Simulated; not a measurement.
W50+, configuration [Ar] 3d5 4f1 (not the ground configuration). Calculated with a radial shooting solver on a logarithmic mesh with Libxc functionals: scalar-relativistic Kohn-Sham, BLYP, spin-polarised, spherical densities, point nucleus; open shells are filled with parallel spins first (spin-orbit coupling, left out, can overturn this in heavy ions).

Radial electron density D(r) = 4 pi r^2 rho(r):

```
   r/bohr * D(r) (the largest magnitude, 129, reaches the edge; | marks zero)
 0.001373 |    *
 0.001731 |      *
 0.002183 |         *
 0.002753 |             *
   0.0035 |                  *
 0.004413 |                       *
 0.005566 |                             *
 0.007019 |                                   *
 0.008923 |                                       *
  0.01125 |                                          *
  0.01419 |                                          *
   0.0179 |                                       *
  0.02275 |                                     *
  0.02869 |                                      *
  0.03618 |                                            *
  0.04563 |                                                    *
  0.05801 |                                                      *
  0.07316 |                                              *
  0.09226 |                                   *
   0.1164 |                               *
   0.1467 |                                   *
   0.1865 |                                  *
   0.2352 |                     *
   0.2967 |        *
   0.3741 |  *
   0.4756 |*
   0.5998 *
   0.7564 *
    0.954 *
```

D(r) has 3 maxima, at r = 0.0124, 0.0544, 0.163 bohr, and minima at 0.0241, 0.113 bohr, inside which lie 1.91, 11.04 electrons.

Time and hardware: the calculation behind this took 0.19 s (wall time) on one thread (processor not recorded).
